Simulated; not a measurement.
[Cr(NO)(CN)5]3- (CrC5N6O³⁻). The state is a doublet with charge -3. Geometry PBE-D4/def2-SVP.

```xyz
13

Cr    0.117   -0.108   -0.017
N     1.340   -1.227   -0.196
O     2.226   -2.039   -0.327
C    -1.444    1.323    0.211
N    -2.314    2.120    0.338
C     0.884    0.650    1.764
N     1.366    1.043    2.775
C    -0.852   -0.680   -1.768
N    -1.361   -1.048   -2.775
C    -1.099   -1.402    1.068
N    -1.749   -2.183    1.682
C     1.131    1.373   -1.073
N     1.754    2.178   -1.683
```

The 6-31G sets use Cartesian d functions. B3LYP takes the VWN-RPA correlation. A multiply charged anion in the gas phase is held together partly by the finite basis. At HF/def2-SVP, B3LYP-D4/6-31G, PBE0-D4/def2-SVPD the charge -3 doublet is spin-contaminated (final ⟨S²⟩ up to 2.57, 0.75 for a pure state). At HF/def2-SVP, PBE-D4/def2-SVP, PBE-D4/def2-SVPD, B3LYP-D4/6-31G and others the highest occupied level of the charge -3 doublet lies above zero (up to 6.49 eV). The electron is either unbound and held by the finite basis, or the level is raised by self-interaction error.

Q: Estimate the α-spin orbital energies around the gap (eV) with HF/def2-SVP, PBE-D4/def2-SVP, PBE-D4/def2-SVPD, B3LYP-D4/6-31G, PBE0-D4/def2-SVPD.

A: 
```csv
orbital,HF/def2-SVP,PBE-D4/def2-SVP,PBE-D4/def2-SVPD,B3LYP-D4/6-31G,PBE0-D4/def2-SVPD
HOMO−5,-0.89,4.76,3.78,3.34,2.34
HOMO−4,-0.89,4.78,3.83,3.36,2.41
HOMO−3,-0.84,4.78,3.83,3.36,2.41
HOMO−2,-0.67,6.05,5.10,4.45,3.18
HOMO−1,-0.47,6.05,5.10,4.55,3.29
HOMO,-0.47,6.49,5.55,4.55,3.29
LUMO,12.28,9.63,8.57,10.31,9.02
LUMO+1,15.71,9.63,8.65,10.31,9.84
LUMO+2,15.71,10.32,8.65,11.20,9.84
LUMO+3,15.81,10.62,9.39,11.33,9.88
LUMO+4,16.18,10.77,9.64,11.60,10.15
LUMO+5,16.43,11.73,9.66,12.03,10.15
β HOMO,0.54,6.32,5.37,5.23,4.17
β LUMO,12.29,8.18,7.22,9.38,8.82
```

Run times: 5 timed runs behind this (inputs of 13 atoms) took 4.7 to 18 s of wall time each (median 8 s), on 6 threads of Intel Xeon at 2.7 GHz. Of these: PBE-D4/def2-SVP single point, 4.7 s; B3LYP-D4/6-31G single point, 6.5 s; PBE-D4/def2-SVPD single point, 8.5 s; PBE0-D4/def2-SVPD single point, 18 s. Launch command: `dft run in.yaml --threads 6 --pin off --events-out ev --progress --plain --max-ram 7833MiB`. Each time covers all that its run computed. The hosts were shared, and the program was a development build.
